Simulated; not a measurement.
Born–Oppenheimer molecular dynamics of CH2FOSi (6 atoms, charge 0, multiplicity 2). It starts at the highest image of a converged band. Of that band: The profile has 2 maxima (images 3, 5) with wells between them (image 4): this band takes more than one step, which may be the mechanism or a detour left from its start path. Neighbouring images differ by up to 1.5 eV, so the band resolves the path poorly. A vibrational analysis at the climbing image gives one clearly imaginary mode, 1936i cm⁻¹: a first-order saddle point.

Method: UKS CAM-B3LYP-D4/cc-pVDZ.

* ensemble: NVE (velocity Verlet)
* time step: 0.5 fs
* steps asked: 200
* starting velocities drawn for: 300 K
* seed: 7350

First frame:

```xyz
6
Properties=species:S:1:pos:R:3
O 0.212 0.211 -1.369
C -0.560 0.083 -0.244
Si 0.119 0.273 1.533
F 1.728 0.175 1.145
H -1.656 0.096 -0.413
H 0.156 -0.838 -0.652
```

Q: What does the run give?

A: The run went to its last step.

```json
{
  "steps done": "200",
  "time covered": "100 fs",
  "mean temperature over the second half": "2728 K",
  "spread of the potential energy over the second half": "43.0 meV per atom",
  "mean potential energy of the second half above the start": "-209.3 meV per atom"
}
```

The conserved energy stayed within 0.39 meV per atom of its start (net change -0.032 meV per atom), so the integration is sound. The system heated up, since it started high on the potential surface and ran downhill. A run of 0.1 ps of so small a system gives no equilibrium averages.

Q: What happens to the structure?

A: The step under study would form C2–H6 and break Si3–H6. These pairs go: C2–H6 1.24 → 2.42 Å, Si3–H6 2.45 → 1.55 Å. In the last frame they stand as before the step (other bonds may differ from the relaxed reactants and products). It ends as one piece, CH2FOSi. Pairs count as bonded within 1.25 times the sum of covalent radii (0.12 Å more for H–H). The details hang on the random start.

Q: How do temperature and energy run in time?

A: 
| time (fs) | T (K) | potential energy less start (eV) | conserved less start (meV/atom) |
| --- | --- | --- | --- |
| 0.0 | 300 | 0.000 | 0.00 |
| 5.0 | 345 | -0.023 | 0.08 |
| 10.0 | 1534 | -0.638 | 0.03 |
| 15.0 | 2819 | -1.305 | -0.33 |
| 20.0 | 1284 | -0.508 | 0.10 |
| 25.0 | 1008 | -0.365 | 0.11 |
| 30.0 | 2341 | -1.056 | -0.05 |
| 35.0 | 3444 | -1.627 | -0.19 |
| 40.0 | 3359 | -1.583 | -0.24 |
| 45.0 | 1443 | -0.590 | 0.19 |
| 50.0 | 2056 | -0.909 | -0.13 |
| 55.0 | 2890 | -1.340 | -0.15 |
| 60.0 | 2681 | -1.232 | -0.11 |
| 65.0 | 1693 | -0.720 | 0.07 |
| 70.0 | 2189 | -0.977 | -0.10 |
| 75.0 | 2686 | -1.234 | -0.07 |
| 80.0 | 3314 | -1.560 | -0.23 |
| 85.0 | 2901 | -1.345 | -0.07 |
| 90.0 | 2741 | -1.262 | 0.00 |
| 95.0 | 3442 | -1.625 | -0.13 |
| 100.0 | 3055 | -1.425 | -0.03 |

The run took 6.3 min on 2 threads of Arm Neoverse V2, on a shared host, peak memory 0.19 GiB.
